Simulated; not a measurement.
A nudged elastic band was laid between two geometries of AlB2H5O (9 atoms, charge 0, multiplicity 1).

Level of theory: RKS PBE-D4/def2-SVP.

| Item | Value |
| --- | --- |
| movable images | 9 |
| climbing image | yes |
| spring | 5.0 eV/Å² |
| optimiser | quadratic models (default) |
| start path | IDPP |
| force threshold | 0.05 eV/Å |
| iteration limit | 40 |
| end points | relaxed |

Image 0:

```xyz
9
Properties=species:S:1:pos:R:3
B -0.507 1.759 -1.322
O 0.119 0.731 -0.727
Al 0.908 -0.597 0.056
B -0.192 -1.617 1.561
H -1.179 1.557 -2.327
H -0.399 2.886 -0.851
H 2.391 -0.893 -0.462
H -0.906 -2.575 1.318
H -0.147 -1.298 2.737
```

Image 10:

```xyz
9
Properties=species:S:1:pos:R:3
B -0.505 1.766 -1.321
O 0.113 0.734 -0.724
Al 0.902 -0.598 0.054
B -0.191 -1.623 1.562
H -1.177 1.568 -2.326
H -0.390 2.892 -0.850
H 2.384 -0.894 -0.472
H -0.134 -1.315 2.741
H -0.914 -2.575 1.318
```

Problem. What changes between the two ends?

Solution. No bond is made or broken. The dihedral O2–Al3–B4–H9 goes from -91 to 90°. The two ends are copies of one structure, up to a mirror image or an exchange of like atoms.

Problem. What energy profile does the band end with?

Solution. The run converged. The highest image is number 5 of 0 to 10, 1.6 kcal/mol above the ends, which have the same energy within 2 meV. A vibrational analysis at the climbing image gives one clearly imaginary mode, 137i cm⁻¹: a first-order saddle point.

```tsv
image	path coordinate (Å)	energy (kcal/mol)	dihedral O2–Al3–B4–H9 (°)
0	0.00	0.0	-91
1	0.43	0.1	-74
2	0.87	0.5	-56
3	1.30	1.1	-37
4	1.74	1.5	-19
5	2.17	1.6	0
6	2.60	1.5	18
7	3.03	1.1	37
8	3.46	0.6	55
9	3.89	0.2	73
10	4.33	0.0	90
```

Problem. What is the geometry of the highest image?

Solution. 
```xyz
9
Properties=species:S:1:pos:R:3:forces:R:3
B -0.269 1.984 -1.046 0.00 0.00 0.00
O 0.148 0.767 -0.671 0.01 -0.01 -0.01
Al 0.698 -0.809 -0.197 0.00 0.00 0.00
B -0.289 -1.717 1.475 0.00 0.00 0.00
H -1.166 2.087 -1.875 0.00 0.00 0.00
H 0.251 2.979 -0.555 0.00 0.00 0.00
H 1.891 -1.357 -1.106 0.00 0.00 0.00
H 0.018 -2.823 1.888 0.00 0.00 0.00
H -1.193 -1.157 2.070 0.00 0.00 0.00
```

Problem. What are the harmonic wavenumbers there?

Solution. 137i, 99, 141, 203, 203, 412, 501, 561, 632, 698, 799, 960, 1015, 1099, 1185, 1415, 1886, 2441, 2503, 2524, 2598 cm⁻¹.

Time of the run: 5.2 min on 1 thread of Intel(R) Xeon(R) Processor @ 2.50GHz (Skylake/Cascade Lake), with other jobs on the host, peak memory 0.13 GiB.
